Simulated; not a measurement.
Reactions of CH7AlBN (`CN[BH][AlH2]`).

Gas-phase electronic energies from the program, PBE0-D4/def2-TZVP geometries. CCSD(T)/CBS adds triple-zeta CCSD(T) − MP2 to the extrapolated MP2 energy (def2 sets, frozen cores). This one scheme is used for every species. Double bonds are as drawn, so ΔE can hold a change between cis and trans. Functionals use def2-TZVPP. One conformer a species, not always the lowest.

```json
{"reaction": "`CN[BH][AlH2]` + `N=C(F)[SiH3]` → `CNB[SiH3]` + `N=[C](F)[AlH2]`", "CCSD(T)/CBS(def2) (kJ/mol)": "?"}
{"reaction": "`CN[BH][AlH2]` + CH₃SH → `C[S][AlH2]` + `BNC`", "CCSD(T)/CBS(def2) (kJ/mol)": "-149"}
{"reaction": "`CN[BH][AlH2]` + `C/C=C/S` → `C/C=[CH]/[AlH2]` + `CNBS`", "CCSD(T)/CBS(def2) (kJ/mol)": "-150"}
{"reaction": "`CN[BH][AlH2]` + `BNCC` → `BNBNC` + `C[CH2][AlH2]`", "CCSD(T)/CBS(def2) (kJ/mol)": "-137"}
{"reaction": "`CN[BH][AlH2]` + H₂ → `BNC` + `[AlH3]`", "CCSD(T)/CBS(def2) (kJ/mol)": "-49"}
{"reaction": "`CN[BH][AlH2]` + `BS` → `B[S][AlH2]` + `BNC`", "CCSD(T)/CBS(def2) (kJ/mol)": "-139"}
{"reaction": "`CN[BH][AlH2]` + HCl → `CNBCl` + `[AlH3]`", "CCSD(T)/CBS(def2) (kJ/mol)": "?"}
```

(1) Fill in the missing values. (An estimate is asked.)

Largest T1 diagnostic: 0.015, for `BS`.

Answers

(1) The calculation gave: `CN[BH][AlH2]` + `N=C(F)[SiH3]` → `CNB[SiH3]` + `N=[C](F)[AlH2]`: -31.6 kJ/mol; `CN[BH][AlH2]` + HCl → `CNBCl` + `[AlH3]`: -117.8 kJ/mol.

Wall-clock times of runs on species here (2 to 13 atoms): PBE0-D4/def2-TZVPP single point (19 runs), 0.05 to 4.3 s each; PBE0-D4/def2-TZVP vibrational analysis (19 runs), 0.15 s to 3.5 min each. They ran on 2 to 4 threads of various AMD EPYC, Arm Neoverse and Intel Xeon processors (where recorded). Some hosts were shared, so the times are rough. The program was a development build.
